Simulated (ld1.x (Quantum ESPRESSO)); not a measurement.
# uranium (U) TM: all-electron and pseudo phase curves

* Element: U (Z = 92)
* Generator: ld1.x (Quantum ESPRESSO) 7.5
* Type: norm-conserving Troullier–Martins (Kleinman–Bylander form)
* Functional: PBE
* Relativity: scalar-relativistic
* Frozen core: [Xe] 4f14 5d10
* Valence charge: 14
* Reference configuration: 5f3 6s2 6p6 6d1 7s0.5 7p0 (charge +1.5)
* Partial waves: 6s (bound): rc 1.45 bohr; 6p (bound): rc 2.65 bohr; 5f (bound): rc 1.15 bohr; 6d (bound): rc 2.70 bohr
* Local potential: the d channel
* Core correction: none

Occupied shells without a wave of their own: 7s. They enter only through the test configuration that unscreens the potential.

The phase is arctan(r·u′/u) with u = r·R(r), unwrapped; energies in Ry, scanned from -6 to 5 Ry. A pole is an energy at which the radial function vanishes at the test radius. The pseudo phase is shifted by a multiple of π to meet the all-electron one at the reference energy, and phase errors are pseudo minus all-electron; the curves can meet again beyond the range given. Levels narrower than the energy grid can be missing from the lists of poles.

| channel | radius (bohr) | reference energy (Ry) | poles, all-electron | poles, pseudo | unbroken range about the reference energy with phases within 0.05 rad | phase error 1 Ry above the reference energy (rad) |
| --- | --- | --- | --- | --- | --- | --- |
| s | 2.96 | -4.21 | -4.14, 2.10 | -4.14, 0.45, 4.22 | below -1.5 | -0.001 |
| p | 2.96 | -2.40 | -2.12, 3.99 | -2.12, 3.21 | below -0.2 | -0.005 |
| d | 2.96 | -0.80 | 0.30 | 0.28 | below 2.0 | -0.003 |
| f | 2.96 | -0.94 | -0.81, 3.49 | -0.81, 4.27 | below 0.4 | +0.021 |

The potential misses its own reference levels by up to 0.8 eV.

Phases in the p channel:

```json
{"E (Ry)": "-6.00", "all-electron": "1.407", "pseudo": "1.407"}
{"E (Ry)": "-5.48", "all-electron": "1.396", "pseudo": "1.395"}
{"E (Ry)": "-4.96", "all-electron": "1.380", "pseudo": "1.380"}
{"E (Ry)": "-4.44", "all-electron": "1.359", "pseudo": "1.359"}
{"E (Ry)": "-3.92", "all-electron": "1.327", "pseudo": "1.326"}
{"E (Ry)": "-3.40", "all-electron": "1.263", "pseudo": "1.262"}
{"E (Ry)": "-2.88", "all-electron": "1.021", "pseudo": "1.018"}
{"E (Ry)": "-2.36", "all-electron": "-1.352", "pseudo": "-1.352"}
{"E (Ry)": "-1.84", "all-electron": "-1.667", "pseudo": "-1.669"}
{"E (Ry)": "-1.32", "all-electron": "-1.763", "pseudo": "-1.768"}
{"E (Ry)": "-0.80", "all-electron": "-1.849", "pseudo": "-1.862"}
{"E (Ry)": "-0.28", "all-electron": "-1.977", "pseudo": "-2.014"}
{"E (Ry)": "0.24", "all-electron": "-2.264", "pseudo": "-2.420"}
{"E (Ry)": "0.76", "all-electron": "-3.159", "pseudo": "-3.631"}
{"E (Ry)": "1.28", "all-electron": "-4.119", "pseudo": "-4.315"}
{"E (Ry)": "1.80", "all-electron": "-4.427", "pseudo": "-4.522"}
{"E (Ry)": "2.32", "all-electron": "-4.553", "pseudo": "-4.619"}
{"E (Ry)": "2.84", "all-electron": "-4.623", "pseudo": "-4.679"}
{"E (Ry)": "3.36", "all-electron": "-4.670", "pseudo": "-4.725"}
{"E (Ry)": "3.88", "all-electron": "-4.705", "pseudo": "-4.766"}
{"E (Ry)": "4.40", "all-electron": "-4.736", "pseudo": "-4.811"}
{"E (Ry)": "4.92", "all-electron": "-4.764", "pseudo": "-4.872"}
```

The run behind this took 2.7 s on one thread (processor not recorded).
